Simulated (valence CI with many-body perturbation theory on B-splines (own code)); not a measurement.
Level structure of Es LXXXV

Level of theory: valence CI with perturbative core correlation (CI+MBPT): five valence electrons over a frozen Dirac-Fock core [Ne], a basis of 9 s, 9 p, 8 d, 6 f, 3 g, 1 h functions for each j, with the one-electron correlation potential Σ1 (screened to all orders), the two-electron term Σ2, the three-electron term Σ3, Breit, model QED; selected single and double excitations, second order for the rest, scaled by the run's own slope (own B-spline code, finite nucleus).

The last digits are not significant, and no measured levels were compared; by estimate large intervals hold to a few tenths of a per cent, small ones and those within an open d or f shell to about a per cent. Among the levels kept, up to 1200 cm⁻¹ of a level comes from second order outside the variational space, and about a tenth of that is noise between levels of different J, which matters for small intervals.

Levels 1 to 34 of 34, with energies above the lowest level, (3s^2 3p1/2^2 3p3/2) J=3/2. "Leading %" is the weight of the configuration and term that name the level; weights of strongly mixed levels are sums over their largest components and can fall short, so below about 35 % the name and the second component can differ from the true leading terms, or belong to a minority configuration. In the jj column 3d3/2^4 stands for four electrons in 3d with j = 3/2. Lifetimes count E1, E2, E3, M1 and M2 decay at the calculated energies, and are blank where another channel may lead or the interval is too uncertain; long ones can be off by a factor of two.

```tsv
No.	Configuration	Term	J	E (× 10³ cm⁻¹)	Leading %	Leading jj	Lifetime
1	3s2.3p3	2P°	3/2	0.00	49	3s^2 3p1/2^2 3p3/2 (100 %)	
2	3s2.3p2.3d	2D	3/2	2707.5	43	3s^2 3p1/2^2 3d3/2 (100 %)	38.4 ps
3	3s2.3p2.3d	2D	5/2	5378.2	37	3s^2 3p1/2^2 3d5/2 (100 %)	733 fs
4	3s2.3p3	4S°	3/2	12047	55	3s^2 3p1/2 3p3/2^2 (100 %)	33.9 ps
5	3s2.3p3	2D°	5/2	12170	100	3s^2 3p1/2 3p3/2^2 (100 %)	51.8 ps
6	3s2.3p3	2P°	1/2	12357	99	3s^2 3p1/2 3p3/2^2 (99 %)	55.9 ps
7	3s.3p4	4P	5/2	14353	63	3s 3p1/2^2 3p3/2^2 (92 %)	225 fs
8	3s.3p4	2P	3/2	14602	22	3s^2 3p1/2 3p3/2 3d3/2 (58 %)	209 fs
9	3s.3p4	2S	1/2	14691	41	3s 3p1/2^2 3p3/2^2 (62 %)	169 fs
10	3s2.3p2.3d	4F	5/2	14705	47	3s^2 3p1/2 3p3/2 3d3/2 (98 %)	31.1 ps
11	3s2.3p2.3d	4D	1/2	14763	62	3s^2 3p1/2 3p3/2 3d3/2 (84 %)	1.73 ps
12	3s2.3p2.3d	4D	3/2	14785	24	3s^2 3p1/2 3p3/2 3d3/2 (78 %)	200 fs
13	3s2.3p2.3d	2G	7/2	14836	57	3s^2 3p1/2 3p3/2 3d3/2 (100 %)	144 ps
14	3s2.3p2.3d	2D	5/2	15225	37	3s^2 3p1/2 3p3/2 3d3/2 (95 %)	22.5 fs
15	3s2.3p2.3d	2P	1/2	15397	32	3s^2 3p1/2 3p3/2 3d3/2 (79 %)	15.0 fs
16	3s2.3p2.3d	2D	3/2	15449	23	3s^2 3p1/2 3p3/2 3d3/2 (64 %)	9.98 fs
17	3s.3p3.3d	4D°	5/2	17023	28	3s 3p1/2^2 3p3/2 3d3/2 (97 %)	4.92 ps
18	3s.3p3.3d	4D°	3/2	17042	29	3s 3p1/2^2 3p3/2 3d3/2 (97 %)	1.05 ps
19	3s.3p3.3d	4P°	1/2	17081	47	3s 3p1/2^2 3p3/2 3d3/2 (99 %)	4.69 ps
20	3s.3p3.3d	2F°	7/2	17157	27	3s 3p1/2^2 3p3/2 3d3/2 (99 %)	5.33 ps
21	3s2.3p2.3d	4D	7/2	17213	48	3s^2 3p1/2 3p3/2 3d5/2 (100 %)	46.1 ps
22	3s.3p3.3d	2D°	3/2	17333	20	3s 3p1/2^2 3p3/2 3d3/2 (80 %)	171 fs
23	3s2.3p2.3d	2G	9/2	17351	65	3s^2 3p1/2 3p3/2 3d5/2 (100 %)	716 ps
24	3s2.3p.3d2	4G°	5/2	17370	29	3s^2 3p1/2 3d3/2^2 (58 %)	242 fs
25	3s2.3p2.3d	2P	3/2	17377	48	3s^2 3p1/2 3p3/2 3d5/2 (99 %)	857 fs
26	3s2.3p2.3d	2F	5/2	17417	41	3s^2 3p1/2 3p3/2 3d5/2 (100 %)	1.02 ps
27	3s.3p3.3d	4D°	1/2	17491	37	3s 3p1/2^2 3p3/2 3d3/2 (79 %)	69.8 fs
28	3s2.3p2.3d	4P	5/2	17597	41	3s^2 3p1/2 3p3/2 3d5/2 (98 %)	347 fs
29	3s2.3p2.3d	2F	7/2	17643	69	3s^2 3p1/2 3p3/2 3d5/2 (99 %)	423 fs
30	3s2.3p.3d2	4G°	5/2	17681	20	3s 3p1/2^2 3p3/2 3d3/2 (60 %)	20.4 fs
31	3s2.3p2.3d	2D	3/2	17749	59	3s^2 3p1/2 3p3/2 3d5/2 (100 %)	592 fs
32	3s2.3p2.3d	2P	1/2	17779	54	3s^2 3p1/2 3p3/2 3d5/2 (99 %)	455 fs
33	3s2.3p.3d2	2P°	1/2	18148	39	3s^2 3p1/2 3d3/2^2 (79 %)	15.7 fs
34	3s2.3p.3d2	2D°	3/2	18215	33	3s^2 3p1/2 3d3/2^2 (78 %)	10.1 fs
```

The ionisation energy to 3s2.3p2 3P_0 of the next ion comes out as 12109 eV (NIST: 12110 ± 200 eV (theoretical)). All 34 levels together are meant to be complete up to 18459 × 10³ cm⁻¹.

Time and hardware: the calculation behind this took 58 s (wall time) on one thread of Arm Neoverse N1. The host was shared with other jobs, which can slow a run.
